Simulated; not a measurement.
All-electron atom: Br+ in [Ar] 3d10 4s2 4p4.

Calculated with a radial shooting solver on a logarithmic mesh with Libxc functionals: scalar-relativistic Kohn-Sham, r2SCAN, spin-polarised, spherical densities, finite nucleus; open shells are filled with parallel spins first; meta-GGA in the generalised Kohn-Sham scheme; Fermi nuclear charge, rms radius 4.1629 fm.

Energy parts (Ry):
part                        energy
total                  -5212.80961
kinetic                 5325.78820
electron-nucleus      -12542.52327
Hartree                 2188.29637
exchange-correlation    -184.37091

Orbitals (lengths in bohr, moments of r in powers of bohr; r(max) is where P^2 peaks):
orbital  occ.  eigenvalue (Ry)   <1/r>     <r^2>   r(max)
1s up       1        -982.2439   35.65  0.002462  0.02792
1s down     1        -982.2286   35.65  0.002462  0.02792
2s up       1        -129.2330   7.914   0.04229   0.1591
2s down     1        -129.2303   7.914   0.04228   0.1591
2p up       3        -113.9256   7.729   0.03350   0.1275
2p down     3        -113.9143   7.729   0.03350   0.1275
3s up       1        -18.77796   2.599    0.3481   0.4832
3s down     1        -18.76496   2.598    0.3481   0.4834
3p up       3        -13.88489   2.442    0.3717   0.4808
3p down     3        -13.86923   2.442    0.3713   0.4810
3d up       5         -5.82757   2.150    0.4329   0.4327
3d down     5         -5.80576   2.154    0.4287   0.4327
4s up       1         -2.36701  0.8055     3.069    1.412
4s down     1         -2.18964  0.8057     3.097    1.408
4p up       3         -1.37730  0.6731     4.333    1.624
4p down     1         -1.20835  0.6656     4.501    1.620

The highest occupied level is 4p down at -16.440 eV. Summed over all electrons, <r^2> = 31.19 bohr^2, which gives a Langevin (diamagnetic) susceptibility term of -24.7 x 10^-6 cm^3/mol. The spin density at the nucleus is -0.0352 e/bohr^3 (1s -0.3975, 2s 0.2132, 3s 0.4466, 4s -0.2975). For comparison, the ionisation energy in NIST's Atomic Spectra Database is 21.591 eV (measured). In exact Kohn-Sham theory the highest level is minus the ionisation energy, but local and semilocal functionals leave it too shallow, through self-interaction and a potential that decays too fast; potentials with the right tail come closer. The electron density at the nucleus is 4.495e+04 e/bohr^3 (large components only). The density falls to 0.001 e/bohr^3 at r = 3.79 bohr.

Run time: the run behind this took 0.22 s of wall time on one thread (processor not recorded).
